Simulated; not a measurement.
Coulomb parameter of the 5f shell of the americium ion Am3+ in the model configuration [Rn] 5f4.5 6d1.5, as a second difference U = [E(n + 1) + E(n - 1) - 2 E(n)] / (1)^2 with all orbitals relaxed. "Bare": the charge of the atom changes with n. "Screened": the 6d shell takes up the change at fixed total charge, which measures U(5f,5f) + U(6d,6d) - 2 U(5f,6d). All-electron calculation, scalar-relativistic Kohn-Sham, r2SCAN, spin-unpolarised, spherical densities, finite nucleus; meta-GGA in the generalised Kohn-Sham scheme; Fermi nuclear charge, rms radius 5.9048 fm. Program: a radial shooting solver on a logarithmic mesh with Libxc functionals.

case            configuration  E - E(n) (eV)
start        [Rn] 5f4.5 6d1.5          0.000
bare +1      [Rn] 5f5.5 6d1.5        -28.296
bare -1      [Rn] 5f3.5 6d1.5         43.166
screened +1  [Rn] 5f5.5 6d0.5         -9.338
screened -1  [Rn] 5f3.5 6d2.5         11.975

U(bare) = 14.869 eV, U(screened by 6d) = 2.637 eV, against the Slater integral F0(5f,5f) = 20.923 eV with frozen orbitals.

Run times: 5 timed runs behind this needed 0.21 to 0.24 s of wall time each (median 0.23 s), on one thread (processor not recorded).
